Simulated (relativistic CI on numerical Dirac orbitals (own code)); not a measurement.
**Slater and spin-orbit integrals, Sg⁶⁴⁺**

These numbers are calculated, not measured: Dirac-Coulomb-Breit CI, KLI orbitals optimised for each configuration, model QED (radiative potential, 1s self-energy scaled to tabulated hydrogen-like ionisation energies), unscaled Slater integrals (own radial code, finite nucleus).

Slater integrals F^k, G^k are unscaled and averaged over j, outside the closed core [Ar] 3d10; ζ comes from projecting the Hamiltonian with its Breit term on Σ l·s of the shell.

- 4s2 4p6 4d6: F^2(4d,4d) = 389440, F^4(4d,4d) = 265220, ζ(4d) = 379990 cm⁻¹; <r>(4d) = 0.2546, <r^2>(4d) = 0.07432 (bohr units).
- 4s2 4p6 4d5 4f: F^2(4d,4d) = 389260, F^4(4d,4d) = 265090, ζ(4d) = 379670, F^2(4d,4f) = 394730, F^4(4d,4f) = 255220, G^1(4d,4f) = 376140, G^3(4d,4f) = 267620, G^5(4d,4f) = 199180, ζ(4f) = 84416 cm⁻¹; <r>(4d) = 0.2547, <r^2>(4d) = 0.07441, <r>(4f) = 0.2325, <r^2>(4f) = 0.06093 (bohr units).
- 4s2 4p5 4d7: ζ(4p) = 3.4509e+06, F^2(4d,4d) = 389400, F^4(4d,4d) = 265180, F^2(4p,4d) = 388850, G^1(4p,4d) = 475620, G^3(4p,4d) = 304820, ζ(4d) = 379300 cm⁻¹; <r>(4p) = 0.2523, <r^2>(4p) = 0.07264, <r>(4d) = 0.2546, <r^2>(4d) = 0.07434 (bohr units).

Q: Give the Racah parameters of the d shell in 4s2 4p6 4d6.

A: B = F²/49 − 5F⁴/441 = 4941 cm⁻¹ and C = 35F⁴/441 = 21049 cm⁻¹.

Averages of the first 10 configurations, taken without configuration mixing, which lowers the lowest level and can move excited configurations by several eV; other configurations of the list can lie among them:

| Configuration | Parity | States | Average energy above the lowest level (eV) |
| --- | --- | --- | --- |
| 4s2 4p6 4d6 | even | 210 | 195.3 |
| 4s2 4p6 4d5 4f | odd | 3528 | 613.7 |
| 4s2 4p5 4d7 | odd | 720 | 795.0 |
| 4s2 4p4 4d8 | even | 675 | 1400.0 |
| 4s 4p6 4d7 | even | 240 | 1442.0 |
| 4s 4p6 4d6 4f | odd | 5880 | 1856.6 |
| 4p6 4d8 | even | 45 | 2696.7 |
| 4s2 4p6 4d5 5s | even | 504 | 1430.0 |
| 4s 4p5 4d8 | odd | 540 | 2039.4 |
| 4s2 4p6 4d5 5d | even | 2520 | 1989.1 |

The calculation behind this took 1.7 s of wall time on one thread (processor not recorded).
